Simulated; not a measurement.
Reaction (formal exchange of groups at the In–O bond): `C[CH](C)[In]([OH])[CH](C)C` + `F/C=C/Cl` → `C[CH](C)[In]([F])[CH](C)C` + `O/C=C\Cl`

Isolated molecules relaxed with PBE0-D4/def2-TZVP; ΔE leaves out vibrations. CBS: MP2 limit from def2 TZ/QZ plus the TZ coupled-cluster correction, frozen cores. Double bonds are as drawn, so ΔE can hold a change between cis and trans. def2 core potentials past Kr. For In outer-core shells are correlated without core-valence functions, which leaves a few kJ/mol of doubt a bond. Each species was taken in one conformer, which may not be the lowest.

```csv
species,CCSD(T)/CBS(def2) energy (Eh)
`C[CH](C)[In]([OH])[CH](C)C`,-502.35759
`F/C=C/Cl`,-636.83467
`C[CH](C)[In]([F])[CH](C)C`,-526.39070
`O/C=C\Cl`,-612.83223
```

Question: Work out ΔE.

Answer: ΔE = (-526.39070) + (-612.83223) − (-502.35759) − (-636.83467) = -0.03067 Eh = -80.5 kJ/mol.

Largest T1 diagnostic among the species: 0.013.

In def2-TZVPP, CCSD(T) changes the Hartree–Fock value by +6.8 kJ/mol (the triples alone add +0.3 kJ/mol) and MP2 changes it by +3.1 kJ/mol. Leaving LDA and LC-ωPBE aside and taking each functional with its dispersion term where it has one, the values, not all of them listed here, spread over 6.5 kJ/mol, from r2SCAN-D4 to ωB97M-V. LDA lies −3.1 kJ/mol from PBE without D4.

Wall-clock times of runs on species here (6 to 23 atoms): LC-wPBE/def2-TZVPP single point (3 runs), 2.1 to 7 s each on 2 to 4 threads, plus one NVIDIA H100 GPU for 2 of the runs; PBE0-D4/def2-TZVP relaxation (4 runs), 13 s to 2 min each on 2 to 4 threads, plus one NVIDIA H100 GPU for 2 of the runs. They ran on AMD EPYC 7R13 or Arm Neoverse V1 (where recorded). Some hosts and some GPUs were shared, and the program was a development build.
